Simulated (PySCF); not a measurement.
Job file and geometry (Å, from GFN2-xTB) of an NMR shielding run on `CCc1pc(OC)c(C)[p-]1`, [C7H11OP2]-, GIAO PBE0/pcSseg-1 NMR shielding, non-relativistic, gas phase (PySCF); density fitting, a coarse starting grid and PySCF grid level 2 are the driver's defaults:

```
$ OMP_NUM_THREADS=1 python probes_run.py task.json out

{"job": {"kind": "nmr", "xc": "PBE0", "basis": "pcSseg-1"}, "charge": -1, "multiplicity": 1}
C      3.465131     0.225468     0.514987
C      2.688255     0.427685    -0.784637
C      1.236438     0.072869    -0.613120
P      0.095927     1.239640    -0.007779
C     -1.245503     0.101619    -0.036223
O     -2.543729     0.424707     0.348562
C     -2.711248     1.747800     0.742688
C     -0.998978    -1.180801    -0.467116
C     -2.092075    -2.210041    -0.525074
P      0.655267    -1.527755    -0.942310
H      3.385660    -0.813558     0.830049
H      3.037544     0.852209     1.295705
H      4.519407     0.481154     0.390922
H      2.777020     1.474616    -1.094599
H      3.126326    -0.202483    -1.566206
H     -2.072670     1.991319     1.603761
H     -2.450786     2.441133    -0.069407
H     -3.762677     1.872120     1.013845
H     -2.901169    -1.871762    -1.176330
H     -1.700848    -3.152962    -0.905223
H     -2.516210    -2.376035     0.467764
```

Q: Write the output of this run.

A: 
```
coarse grid: 18760 points
cycle   1  E = -1030.3890594353  dE =  1.401e+00  |g| = 6.705e-01  |ddm| = 4.488e+00
cycle   2  E = -1030.2999304947  dE =  8.913e-02  |g| = 9.246e-01  |ddm| = 2.262e+00
cycle   3  E = -1030.5044562960  dE = -2.045e-01  |g| = 1.373e-01  |ddm| = 1.355e+00
cycle   4  E = -1030.5086480105  dE = -4.192e-03  |g| = 5.345e-02  |ddm| = 1.929e-01
cycle   5  E = -1030.5090925742  dE = -4.446e-04  |g| = 3.187e-02  |ddm| = 8.513e-02
cycle   6  E = -1030.5093709392  dE = -2.784e-04  |g| = 5.575e-03  |ddm| = 4.242e-02
cycle   7  E = -1030.5093776228  dE = -6.684e-06  |g| = 2.408e-03  |ddm| = 9.205e-03
final grid: 172608 points
cycle   8  E = -1030.5826228188  dE = -3.731e-05  |g| = 1.355e-02  |ddm| = 3.612e-02
cycle   9  E = -1030.5825739456  dE =  4.887e-05  |g| = 2.003e-02  |ddm| = 2.860e-02
cycle  10  E = -1030.5826624767  dE = -8.853e-05  |g| = 2.989e-03  |ddm| = 1.966e-02
cycle  11  E = -1030.5826648303  dE = -2.354e-06  |g| = 5.364e-04  |ddm| = 3.711e-03
cycle  12  E = -1030.5826648976  dE = -6.735e-08  |g| = 2.309e-04  |ddm| = 8.660e-04
cycle  13  E = -1030.5826649108  dE = -1.320e-08  |g| = 3.291e-05  |ddm| = 2.775e-04
cycle  14  E = -1030.5826649111  dE = -2.474e-10  |g| = 1.465e-05  |ddm| = 6.622e-05
converged SCF energy = -1030.5826649111

GIAO shielding tensors (ppm)
atom      isotropic    diamagn.    paramagn.     s11        s22        s33       span
  0 C      156.278     246.576     -90.298    140.715    141.771    186.348     45.633
  1 C      152.185     245.096     -92.910    140.047    147.856    168.654     28.607
  2 C        3.199     269.486    -266.288   -151.284     -3.128    164.008    315.292
  3 P      214.595     973.741    -759.147     16.657    256.984    370.143    353.486
  4 C        1.433     264.668    -263.235    -82.740     19.901     67.139    149.878
  5 O      231.363     397.212    -165.849    111.830    290.602    291.656    179.826
  6 C      125.944     245.362    -119.418     99.148    101.277    177.408     78.260
  7 C       53.758     266.429    -212.671    -24.367     48.338    137.302    161.670
  8 C      170.019     244.466     -74.447    157.548    168.220    184.289     26.742
  9 P      156.297     973.116    -816.819    -21.524    192.331    298.084    319.608
 10 H       30.571      30.508       0.063     26.619     30.517     34.576      7.957
 11 H       30.442      30.749      -0.307     26.124     30.770     34.433      8.309
 12 H       30.603      27.806       2.797     26.681     26.831     38.296     11.615
 13 H       28.679      31.475      -2.796     23.632     28.889     33.517      9.885
 14 H       28.892      31.462      -2.570     23.785     29.172     33.718      9.933
 15 H       27.644      30.774      -3.131     23.855     26.276     32.800      8.945
 16 H       27.680      30.431      -2.750     23.965     26.167     32.909      8.944
 17 H       27.818      28.445      -0.627     22.918     26.555     33.981     11.063
 18 H       29.304      29.605      -0.301     24.458     27.830     35.625     11.167
 19 H       29.371      30.264      -0.893     23.355     29.866     34.891     11.536
 20 H       29.313      30.073      -0.760     24.609     27.687     35.643     11.034
```

Q: Turn these shieldings into chemical shifts. Referencing at the same level of theory: 13C (σ = 186.93 ppm), 1H (σ = 31.72 ppm) against TMS; 31P (σ = 318.38 ppm) against H3PO4; 17O (σ = 336.08 ppm) against H2O.

A: Averaging equivalent atoms: C 4: 185.5; C 2: 183.7; C 7: 133.2; C 6: 61.0; C 1: 34.7; C 0: 30.6; C 8: 16.9; P 9: 162.1; P 3: 103.8; O 5: 104.7; H 15/16/17: 4.00; H 13/14: 2.93; H 18/19/20: 2.39; H 10/11/12: 1.18 ppm. Experimental scales use liquid or dissolved standards, which lie at an offset from isolated H2O (liquid H2O: subtract about 36 ppm) and H3PO4.

Size and cost of the density-fitted run: 239 basis functions, 43 s wall time on 1 thread of an Arm Neoverse V2, shared host; peak memory 1.1 GiB.
